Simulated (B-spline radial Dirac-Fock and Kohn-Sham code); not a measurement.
X-ray form factors of francium in several charge states

Calculated with an atomic code on a B-spline grid, using relativistic Hartree-Fock (Dirac-Fock) wave functions, averaged over the configuration.

Configurations: Fr³¹⁺ [Kr] 4d10 4f10; Fr³³⁺ [Kr] 4d10 4f8; Fr³⁵⁺ [Kr] 4d10 4f6; Fr³⁶⁺ [Kr] 4d10 4f5; Fr³⁷⁺ [Kr] 4d10 4f4. The first column is f₀ of Fr³¹⁺, the others are differences from it.

| s (Å⁻¹) | Fr³¹⁺ | Δ Fr³³⁺ | Δ Fr³⁵⁺ | Δ Fr³⁶⁺ | Δ Fr³⁷⁺ |
| --- | --- | --- | --- | --- | --- |
| 0 | 56.000 | -2.000 | -4.000 | -5.000 | -6.000 |
| 0.05 | 55.912 | -1.992 | -3.985 | -4.982 | -5.978 |
| 0.1 | 55.651 | -1.969 | -3.941 | -4.927 | -5.914 |
| 0.15 | 55.219 | -1.931 | -3.868 | -4.838 | -5.809 |
| 0.2 | 54.623 | -1.879 | -3.768 | -4.715 | -5.664 |
| 0.25 | 53.871 | -1.814 | -3.642 | -4.561 | -5.483 |
| 0.3 | 52.972 | -1.737 | -3.494 | -4.380 | -5.269 |
| 0.35 | 51.940 | -1.651 | -3.327 | -4.174 | -5.026 |
| 0.4 | 50.787 | -1.555 | -3.142 | -3.947 | -4.758 |
| 0.45 | 49.527 | -1.453 | -2.945 | -3.704 | -4.471 |
| 0.5 | 48.176 | -1.347 | -2.737 | -3.448 | -4.168 |
| 0.6 | 45.264 | -1.126 | -2.306 | -2.915 | -3.536 |
| 0.7 | 42.177 | -0.906 | -1.874 | -2.380 | -2.900 |
| 0.8 | 39.035 | -0.699 | -1.464 | -1.870 | -2.291 |
| 0.9 | 35.943 | -0.513 | -1.092 | -1.406 | -1.736 |
| 1 | 32.990 | -0.353 | -0.770 | -1.002 | -1.249 |
| 1.1 | 30.239 | -0.223 | -0.503 | -0.665 | -0.841 |
| 1.2 | 27.733 | -0.121 | -0.291 | -0.395 | -0.512 |
| 1.4 | 23.533 | +0.008 | -0.014 | -0.038 | -0.071 |
| 1.6 | 20.376 | +0.063 | +0.112 | +0.130 | +0.143 |
